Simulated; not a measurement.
Geometry optimisation, DFT PBE, scalar-relativistic, plane waves, PAW.

Input:

```yaml
crystal:
  lattice:
    - [6.78532, 0.0, 0.0]
    - [0.0, 6.78532, 0.0]
    - [0.0, 0.0, 6.78532]
  atoms:
    - { symbol: O, position: [0.8330604, 0.6472614, 0.7952287] }
    - { symbol: H, position: [0.9084417, 0.7027865, 0.6874765] }
    - { symbol: H, position: [0.9165007, 0.6667545, 0.9093937] }
    - { symbol: O, position: [0.4687874, 0.4760404, 0.2110053] }
    - { symbol: H, position: [0.5102908, 0.5160496, 0.341591] }
    - { symbol: H, position: [0.3651412, 0.3809532, 0.2353319] }
    - { symbol: O, position: [0.2116625, 0.8476204, 0.3522724] }
    - { symbol: H, position: [0.1344552, 0.8664505, 0.4708489] }
    - { symbol: H, position: [0.228123, 0.9796067, 0.3004596] }
    - { symbol: O, position: [0.4864031, 0.8458369, 0.8338017] }
    - { symbol: H, position: [0.4358651, 0.7244352, 0.8893305] }
    - { symbol: H, position: [0.4809254, 0.8242308, 0.6928085] }
    - { symbol: O, position: [0.6406352, 0.2085323, 0.743224] }
    - { symbol: H, position: [0.6412217, 0.3221115, 0.656764] }
    - { symbol: H, position: [0.6355001, 0.0972336, 0.6539933] }
    - { symbol: O, position: [0.1715597, 0.1022941, 0.95574] }
    - { symbol: H, position: [0.3132919, 0.0971269, 0.9395782] }
    - { symbol: H, position: [0.1537316, 0.1424757, 1.0915468] }
    - { symbol: O, position: [0.7288573, 0.8902203, 0.2911299] }
    - { symbol: H, position: [0.6192578, 0.8033888, 0.3198381] }
    - { symbol: H, position: [0.8266694, 0.8042171, 0.2327164] }
    - { symbol: O, position: [0.1549403, 0.5355373, 0.0321719] }
    - { symbol: H, position: [0.1748281, 0.39505, 0.0165607] }
    - { symbol: H, position: [0.0754789, 0.5462527, 0.1502692] }
    - { symbol: Li, position: [0.1432279, 0.3100862, 0.537991] }
    - { symbol: O, position: [0.8030664, 0.3361846, 0.1501398] }
    - { symbol: H, position: [0.7628737, 0.2903592, 0.0193542] }
basis:
  ecutwfc: 420.0
kpoints:
  mp_grid: { grid: [1, 1, 1] }
hamiltonian:
  xc: pbe
scf:
  occupations: { method: fermi_dirac, width: 0.02 }
  lower_state_search: "off"
relax:
  f_tol: 0.3
  max_steps: 15
  adjacent_minimum: "off"
```

Command:

```bash
$ dft run input.yaml --threads 1 --pin off --max-ram 3072MiB --backend cpu --events-out ev --progress --plain --runs-dir out
```

Q: Where does it end, and by what steps?

A: It did not converge within its limit. Limits of this set-up: coarse k mesh. After 14 steps the energy has fallen by 7.938 eV; O26 moved furthest, 1.53 Å. Joined: O1–Li25, Li25–O26.

```json
{"step": "0", "energy less start (eV)": "0.0000", "largest force component (eV/Å)": "1.177", "accepted": "yes"}
{"step": "1", "energy less start (eV)": "-1.1337", "largest force component (eV/Å)": "1.002", "accepted": "yes"}
{"step": "2", "energy less start (eV)": "-2.0934", "largest force component (eV/Å)": "1.558", "accepted": "yes"}
{"step": "3", "energy less start (eV)": "-3.0269", "largest force component (eV/Å)": "1.692", "accepted": "yes"}
{"step": "4", "energy less start (eV)": "-3.9463", "largest force component (eV/Å)": "2.036", "accepted": "yes"}
{"step": "5", "energy less start (eV)": "-4.8220", "largest force component (eV/Å)": "1.872", "accepted": "yes"}
{"step": "6", "energy less start (eV)": "-5.5565", "largest force component (eV/Å)": "1.460", "accepted": "yes"}
{"step": "7", "energy less start (eV)": "-6.1063", "largest force component (eV/Å)": "1.092", "accepted": "yes"}
{"step": "8", "energy less start (eV)": "-6.5725", "largest force component (eV/Å)": "1.246", "accepted": "yes"}
{"step": "9", "energy less start (eV)": "-6.8720", "largest force component (eV/Å)": "1.874", "accepted": "yes"}
{"step": "10", "energy less start (eV)": "-7.1050", "largest force component (eV/Å)": "1.442", "accepted": "yes"}
{"step": "11", "energy less start (eV)": "-7.3489", "largest force component (eV/Å)": "1.042", "accepted": "yes"}
{"step": "12", "energy less start (eV)": "-7.5259", "largest force component (eV/Å)": "1.721", "accepted": "yes"}
{"step": "13", "energy less start (eV)": "-7.6988", "largest force component (eV/Å)": "2.006", "accepted": "yes"}
{"step": "14", "energy less start (eV)": "-7.9379", "largest force component (eV/Å)": "1.762", "accepted": "yes"}
```

```xyz
27
Lattice="6.7853 0.0000 0.0000 0.0000 6.7853 0.0000 0.0000 0.0000 6.7853" Properties=species:S:1:pos:R:3
O 6.331 3.493 4.577
H 5.982 4.308 4.157
H 6.680 3.733 5.480
O 3.542 3.701 1.878
H 3.595 2.902 2.454
H 2.687 3.651 1.390
O 1.382 6.532 3.312
H 0.471 6.154 3.338
H 1.522 6.647 2.352
O 2.727 5.766 5.781
H 2.209 5.031 6.172
H 2.502 5.754 4.830
O 3.967 1.707 4.196
H 4.750 2.277 4.472
H 4.442 0.876 3.869
O 0.989 1.147 5.893
H 1.691 0.444 5.889
H 0.576 1.117 6.788
O 5.128 5.758 2.861
H 4.470 5.092 2.532
H 5.471 6.153 2.038
O 1.061 3.613 0.177
H 1.396 2.848 -0.357
H 0.551 3.071 0.893
Li 0.384 1.941 3.562
O 6.708 1.827 1.760
H 5.808 1.889 1.380
```

Run time: 26 s on 1 thread of Intel(R) Xeon(R) Platinum 8375C CPU @ 2.90GHz (Ice Lake), on a shared host, peak memory 0.44 GiB.
